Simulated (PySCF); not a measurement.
Isomers of C5H8O2, one conformer each; single-point electronic energies without zero-point terms and without any empirical dispersion term.

Computed with PySCF at PBE0/pcSseg-1, non-relativistic, each on one gas-phase PBE0-D3(BJ)/def2-SVP geometry that isn't relaxed in the solvent. The solvent is an IEF-PCM continuum (Bondi radii, 1.10 Å for H, scaled by 1.2). Only the electrostatic response of the medium enters.

| isomer | relative energy, gas (kcal/mol) | dipole (D) |
| --- | --- | --- |
| `CC(=O)/C=C(/C)O` | 0.0 | 3.14 |
| `C=CC(=O)OCC` | 12.8 | 1.68 |
| `O=C1CCOCC1` | 13.3 | 1.81 |
| `C1OCC12COC2` | 62.4 | 0.00 |

Question: How do the relative energies look in chloroform (ε = 4.711)?

Answer: 
```
           isomer  relative energy, solvent (kcal/mol)  E(solvent) − E(gas) (kcal/mol)  dipole in solvent (D)
`CC(=O)/C=C(/C)O`                                  0.0                            -3.8                   3.83
    `C=CC(=O)OCC`                                 12.9                            -3.8                   1.98
     `O=C1CCOCC1`                                 12.1                            -5.0                   2.19
    `C1OCC12COC2`                                 61.7                            -4.6                   0.00
```

The lowest stays, but the order above it changes. Conformers: `[CH3:1][C:2](=[O:3])/[CH:4]=[C:5](/[CH3:6])[OH:7]` with C1–C2–C4–C5 -179°, C4–C5–O7–H 0°; `[CH2:1]=[CH:2][C:3](=[O:4])[O:5][CH2:6][CH3:7]` with C1–C2–C3–O4 0°, C2–C3–O5–C6 180°, C3–O5–C6–C7 180°; `[O:1]=[C:2]1[CH2:3][CH2:4][O:5][CH2:6][CH2:7]1` with O1–C2–C3–C4 -132°, C2–C3–C4–O5 -53°, C3–C4–O5–C6 62°, C4–O5–C6–C7 -62°. `O=C1CCOCC1` gains most from the continuum, while `CC(=O)/C=C(/C)O` has the largest gas-phase dipole. The gains span 1.2 kcal/mol, the gas-phase energies 62.4 kcal/mol.

Run times: 8 timed runs behind this (PBE0/pcSseg-1 NMR shielding; inputs of 15 atoms) took 13 to 51 s of wall time each (median 18 s), on one thread of Arm Neoverse V1 (where recorded). Some hosts were shared with other jobs, which can slow a run.
